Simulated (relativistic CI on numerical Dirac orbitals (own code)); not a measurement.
**Sensitivity of the levels of Fl83+ to α and to the nuclear radius**

Method of calculation: Dirac-Coulomb-Breit CI, separate exchange-only KLI orbitals for each configuration, derivatives by finite differences, unscaled Slater integrals, QED left out (own radial code, finite nucleus).

Configurations in the expansion (outside the closed core [Ar] 3d10): 4s²4p, 4s²4d, 4s4p², 4s²4f, 4p³, 4s4p4d, 4s4p4f, 4p4d². Levels of other configurations are missing.

With x = (α/α₀)² − 1 an excitation energy changes as ω = ω₀ + qx; K = 2q/ω₀ is the relative enhancement. Terms are leading LS components, so labels can repeat. The field-shift factor is F = δν/δ⟨r²⟩ for the transition from the lowest level.

Lowest level 4s²4p ²P°1/2.

| Level | ω₀ (cm⁻¹) | q (cm⁻¹) | K | F (GHz/fm²) |
| --- | --- | --- | --- | --- |
| 4s4p² ⁴P1/2 | 1801360 | 204300 | 0.227 | -109000 |
| 4s²4p ²P°3/2 | 8666607 | 1.56e+07 | 3.6 | -36100 |
| 4s4p² ⁴P3/2 | 10234331 | 1.577e+07 | 3.08 | -144000 |
| 4s4p² ²D5/2 | 10376229 | 1.578e+07 | 3.04 | -144000 |
| 4s4p² ²D3/2 | 10548603 | 1.573e+07 | 2.98 | -139000 |
| 4s4p² ²P1/2 | 10577163 | 1.572e+07 | 2.97 | -144000 |
| 4s²4d ²D3/2 | 11259556 | 1.582e+07 | 2.81 | -40300 |
| 4p³ ²P°3/2 | 12321981 | 1.6e+07 | 2.6 | -246000 |
| 4s4p4d ⁴F°3/2 | 12669624 | 1.6e+07 | 2.53 | -146000 |
| 4s²4d ²D5/2 | 12746767 | 1.749e+07 | 2.74 | -34900 |
| 4s4p4d ⁴F°5/2 | 12809472 | 1.603e+07 | 2.5 | -144000 |
| 4s4p4d ⁴D°1/2 | 13012968 | 1.602e+07 | 2.46 | -144000 |
| 4s4p4d ²P°3/2 | 13057491 | 1.601e+07 | 2.45 | -148000 |
| 4s4p4d ⁴P°5/2 | 14308276 | 1.764e+07 | 2.47 | -143000 |
| 4s4p4d ²F°7/2 | 14424249 | 1.767e+07 | 2.45 | -142000 |
| 4s4p4d ²F°5/2 | 14512361 | 1.766e+07 | 2.43 | -143000 |
| 4s4p4d ²P°3/2 | 14534137 | 1.766e+07 | 2.43 | -145000 |
| 4s²4f ²F°5/2 | 15284543 | 1.747e+07 | 2.29 | -34200 |
| 4s²4f ²F°7/2 | 15780647 | 1.792e+07 | 2.27 | -34500 |
| 4s4p4f ⁴G5/2 | 16819795 | 1.757e+07 | 2.09 | -142000 |
| 4s4p4f ⁴G7/2 | 16951274 | 1.761e+07 | 2.08 | -143000 |
| 4s4p4f ²D5/2 | 17020139 | 1.765e+07 | 2.07 | -143000 |
| 4s4p4f ⁴F3/2 | 17023640 | 1.765e+07 | 2.07 | -142000 |

At this charge energies of transitions that change n are usually good to better than 1 %, and those within a shell (Δn = 0) to a few per cent.
